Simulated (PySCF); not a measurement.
Magnetic shielding above rings: a mixed set.

NICS = −σ at a ghost point: NICS(0) at the centroid of the ring atoms, NICS(1) 1 Å to either side along the normal of their mean plane, zz for the tensor component along that normal. Level: GIAO PBE0/pcSseg-1 (PySCF, non-relativistic, gas phase) on the GFN2-xTB geometries, one conformer each. Atom numbers follow the mapped SMILES.

Task: Order these rings by mean NICS(1)zz, lowest (most negative) first (ppm).
A. ring C4–N5–C6–C7–P8–C9 in `[CH3:1][C:2](=[O:3])[c:4]1[n:5][cH:6][cH:7][p:8][c:9]1[CH3:10]`
B. ring Si3–C4–Si5–Si6 in `[CH3:1][CH2:2][Si@@H:3]1[CH2:4][SiH2:5][Si@@H:6]1[C:7]#[N:8]`
C. ring C2–C3–C5–P6–C9 in `[CH3:1][C:2]1=[C:3]([SiH3:4])[CH2:5][P:6]([CH2:7][PH2:8])[CH2:9]1`
D. ring C4–C5–C6–C7 in `[CH3:1][C:2](=[S:3])[C@H:4]1[CH2:5][CH2:6][C:7]1=[O:8]`
E. ring C5–C7–Si8–C9 in `[CH:1]#[C:2][CH2:3][CH2:4][C:5]1([F:6])[CH2:7][SiH2:8][CH2:9]1`
F. ring C4–C5–C6–C7–C8–C9 in `[O:1]=[C:2]([Cl:3])[c:4]1[cH:5][cH:6][cH:7][cH:8][cH:9]1`
G. ring Si6–C7–C8 in `[CH:1]#[C:2][CH2:3][C@@H:4]([CH3:5])[Si@@H:6]1[CH2:7][C@H:8]1[F:9]`

Result: F (-27.8), A (-25.6), G (-14.3), C (-8.1), D (1.2), E (3.2), B (6.6).

```csv
SMILES,ring,NICS(0),NICS(1),NICS(1)zz,HOMA,rms pucker (Å),ring atoms with four or more neighbours
O=C(Cl)c1ccccc1,6-membered carbocycle; formal bonds all aromatic,-8.4,-11.3,-27.8,0.99,0.00,0
CC(=O)c1nccpc1C,6-membered ring with N and P; formal bonds all aromatic,-6.6,-10.7,-25.6,0.90,0.00,0
C#CC[C@@H](C)[Si@@H]1C[C@H]1F,3-membered ring with Si; formal bonds all single,-21.3,-7.4,-14.3,–,0.00,3
CC1=C([SiH3])CP(CP)C1,"5-membered ring with P; formal bonds 1 double, 4 single",-3.3,-4.4,-8.1,–,0.12,2
CC(=S)[C@H]1CCC1=O,4-membered carbocycle; formal bonds all single,5.1,-1.3,1.2,–,0.00,3
C#CCCC1(F)C[SiH2]C1,4-membered ring with Si; formal bonds all single,-1.2,-1.6,3.2,–,0.08,4
CC[Si@@H]1C[SiH2][Si@@H]1C#N,4-membered ring with 3 Si; formal bonds all single,2.3,-0.4,6.6,–,0.03,4
```

NICS(0) gives another order. The isotropic NICS(1) gives another order. HOMA uses Krygowski's 1993 parameters; it is left out where a ring has a four-coordinate atom, a triple bond, no multiple bond or a kind of bond without parameters. NICS(1) and NICS(1)zz are means over the two faces.

Time and hardware: 7 timed runs behind this (PBE0/pcSseg-1 NMR shielding; inputs of 14 to 23 atoms) needed 26 s to 2.8 min of wall time each (median 83 s), on one thread of various Arm Neoverse and Intel Xeon processors (where recorded). Some machines were shared, so the times are rough.
